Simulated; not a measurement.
All-electron atom: Xe3+ in [Kr] 4d10 5s1.75 5p3 5d0.25 (fractional occupations, a model configuration).

All-electron calculation, Dirac Kohn-Sham, LDA (Slater exchange, Perdew-Zunger correlation), spin-unpolarised, spherical densities, finite nucleus; open shells fill j = l - 1/2 first; Fermi nuclear charge, rms radius 4.7859 fm. Program: a radial shooting solver on a logarithmic mesh with Libxc functionals.

Energy parts (eV):
part                       energy
total                 -202490.770
kinetic                215063.198
electron-nucleus      -490790.434
Hartree                 78136.081
exchange-correlation    -4899.615

Orbitals (lengths in bohr, moments of r in powers of bohr; r(90%) holds 90 % of the orbital's charge):
orbital,occ.,eigenvalue (eV),<r^4>,r(90%),small-component weight
1s1/2,2,-34341.89,2.442e-06,0.0480,3.96e-02
2s1/2,2,-5373.349,0.0004123,0.177,8.49e-03
2p1/2,2,-5053.212,0.0002621,0.158,8.53e-03
2p3/2,4,-4729.006,0.0003168,0.166,8.08e-03
3s1/2,2,-1126.254,0.01759,0.451,2.53e-03
3p1/2,2,-992.8719,0.01666,0.446,2.47e-03
3p3/2,4,-931.3152,0.01927,0.462,2.35e-03
3d3/2,4,-695.5993,0.01546,0.438,2.24e-03
3d5/2,6,-682.5738,0.01619,0.443,2.20e-03
4s1/2,2,-231.1682,0.4945,1.03,7.43e-04
4p1/2,2,-183.8761,0.6067,1.09,6.80e-04
4p3/2,4,-171.4576,0.7033,1.13,6.40e-04
4d3/2,4,-94.7473,1.284,1.31,4.99e-04
4d5/2,6,-92.7332,1.349,1.33,4.89e-04
5s1/2,1.75,-50.9935,16.70,2.49,1.56e-04
5p1/2,2,-38.8174,27.19,2.82,1.25e-04
5p3/2,1,-37.0559,31.15,2.92,1.17e-04
5d3/2,0.25,-20.7940,106.0,3.98,6.75e-05
5d5/2,0,-20.5966,109.7,4.01,6.66e-05

The highest occupied level is 5d3/2 at -20.794 eV. The density falls to 0.001 e/bohr^3 at r = 3.71 bohr.

Time and hardware: the run behind this took 0.12 s on one thread (processor not recorded).
